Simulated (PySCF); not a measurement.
Here is a job for PySCF.
```python
from pyscf import gto, scf, dft

mol = gto.M(
    atom='''
O    -1.016135   -0.435064    0.000080
C    -0.001727    0.412940   -0.007311
O     1.152871    0.114081    0.006617
H    -0.699045   -1.354439    0.018703
H    -0.384483    1.444668   -0.028412
''',
    basis='def2-svp',
    charge=0,
    spin=0,
    verbose=3,
)

mf = dft.RKS(mol)
mf.xc = 'wb97m_v'
mf = mf.density_fit(auxbasis='def2-universal-jkfit')
mf.kernel()
```

Problem. Predict the Mulliken (on the basis functions themselves) charges in atom order from DF-WB97M-V/def2-SVP run with PySCF.

Solution. O1 -0.20, C2 0.23, O3 -0.24, H4 0.19, H5 0.01

Problem. What HOMO energy does DF-WB97M-V/def2-SVP give?

Solution. -10.70 eV

Problem. Give the dipole moment at the level DF-WB97M-V/def2-SVP.

Solution. 1.62 D

Problem. What is the computed nuclear repulsion energy (DF-WB97M-V/def2-SVP)?

Solution. 70.7469 Eh

Problem. Roughly what does it cost on one core?

Solution. very roughly 80 core-seconds.
